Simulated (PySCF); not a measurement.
B(H)(Cl)2(MeCN) (C₂H₄BCl₂N), SMILES N#CC.ClBCl (of its parts, which are bonded in the computed structure), neutral, multiplicity 1.

The structure is a stationary point at PBE-D3(BJ)/def2-SVP. The structure was generated by enumeration; whether it is a known compound was not checked.

Computed with PBE-D3(BJ)/def2-SVP run with PySCF.

Frequencies are harmonic and unscaled.

Computed harmonic wavenumbers and intensities:
| mode | ν (cm⁻¹) | IR (km/mol) | moving atoms (share of kinetic energy) |
|---|---|---|---|
| 1 | 26 | 0.0 | H 98 % |
| 2 | 68 | 2.6 | Cl 50 %, C 27 %, H 13 % |
| 3 | 98 | 1.9 | N 32 %, C 30 %, Cl 17 %, H 16 % |
| 4 | 213 | 2.5 | Cl 65 %, C 16 %, N 12 % |
| 5 | 268 | 0.0 | C 48 %, Cl 22 %, H 15 %, N 13 % |
| 6 | 308 | 2.2 | Cl 40 %, C 37 %, H 11 %, B 8 % |
| 7 | 424 | 3.7 | N 39 %, C 33 %, Cl 14 %, H 12 % |
| 8 | 463 | 0.6 | N 63 %, C 22 % |
| 9 | 617 | 14.5 | B 69 %, N 12 %, C 11 % |
| 10 | 658 | 36.0 | B 65 %, Cl 20 %, H 13 % |
| 11 | 729 | 136.2 | B 68 %, Cl 17 %, H 13 % |
| 12 | 986 | 38.6 | H 69 %, C 27 % |
| 13 | 988 | 15.4 | H 66 %, C 32 % |
| 14 | 993 | 66.2 | H 80 %, B 14 % |
| 15 | 1004 | 15.1 | C 39 %, N 26 %, H 25 %, B 11 % |
| 16 | 1010 | 82.2 | H 74 %, C 10 %, N 8 % |
| 17 | 1328 | 2.2 | H 75 %, C 24 % |
| 18 | 1376 | 16.1 | H 97 % |
| 19 | 1376 | 15.6 | H 97 % |
| 20 | 2373 | 3.5 | C 59 %, N 39 % |
| 21 | 2488 | 107.7 | H 91 %, B 8 % |
| 22 | 2983 | 1.2 | H 97 % |
| 23 | 3083 | 5.9 | H 90 %, C 10 % |
| 24 | 3085 | 5.2 | H 90 %, C 10 % |
